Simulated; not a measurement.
`[OH][Zr]([F])([Cl])[Cl]` + `C#CCC` → `C#[C][Zr]([F])([Cl])[Cl]` + `CCO` at 298.15 K and 1 bar (formal exchange of groups at a Zr–O bond).

Computed with an electronic-structure code on PBE0-D4/def2-TZVP structures; ΔE is electronic, products minus reactants. CBS: MP2 limit from def2 TZ/QZ plus the TZ coupled-cluster correction, frozen cores. Elements past krypton have def2 core potentials. For Zr outer-core shells are correlated without core-valence functions, which leaves a few kJ/mol of doubt a bond. Each species was taken in one conformer, which may not be the lowest.

```csv
species,CCSD(T)/CBS energy (Eh),H − E (kJ/mol),S (J/(mol·K))
`[OH][Zr]([F])([Cl])[Cl]`,-1142.42143,67.8,381.1
`C#CCC`,-155.75665,238.3,288.5
`C#[C][Zr]([F])([Cl])[Cl]`,-1143.22758,84.9,403.9
`CCO`,-154.88256,224.2,269.4
```

H − E and S are ideal-gas, rigid-rotor, harmonic terms from PBE0-D4/def2-TZVP, for one conformer and one mirror image of each species. 1 Eh = 2625.50 kJ/mol, R = 8.31446 J/(mol·K).

Question: By hand: ΔE, ΔH, ΔS and ΔG.

Answer: ΔE = (-1143.22758) + (-154.88256) − (-1142.42143) − (-155.75665) = 0.06794 Eh = 178.4 kJ/mol. Δ(H − E) = 84.9 + 224.2 − 67.8 − 238.3 = 3.0, so ΔH = 181.4 kJ/mol. ΔS = 403.9 + 269.4 − 381.1 − 288.5 = 3.7 J/(mol·K). ΔG = 181.4 − 298.15 × (3.7)/1000 = 180.3 kJ/mol.

Question: By hand: the equilibrium constant, and the temperature at which ΔG would vanish if ΔH and ΔS stayed fixed.

Answer: log₁₀ K = −ΔG/(RT ln 10) = -31.6. ΔG = 0 at ΔH/ΔS = 49027 K, far beyond where these terms or the molecules hold.

The number of gas molecules stays the same, so ΔS is small and ΔH decides. A doubt of 5 kJ/mol in ΔE shifts log₁₀ K by 0.9 here. Other conformers and mirror images would add mixing entropy, several J/(mol·K) or more a flexible species. These are equilibria of isolated gas molecules and say nothing of rates. Largest T1 diagnostic: 0.016 (customary marks: 0.02 for closed shells, 0.045 for open ones).

Wall-clock times of runs on species here (6 to 10 atoms): PBE0-D4/def2-TZVP relaxation (4 runs), 6.5 to 38 s each; PBE0-D4/def2-TZVP vibrational analysis (4 runs), 29 s to 2.3 min each. They ran on 2 to 4 threads of AMD EPYC 9R45 or Arm Neoverse V1 (where recorded). Some hosts were shared with other jobs. The program was a development build.
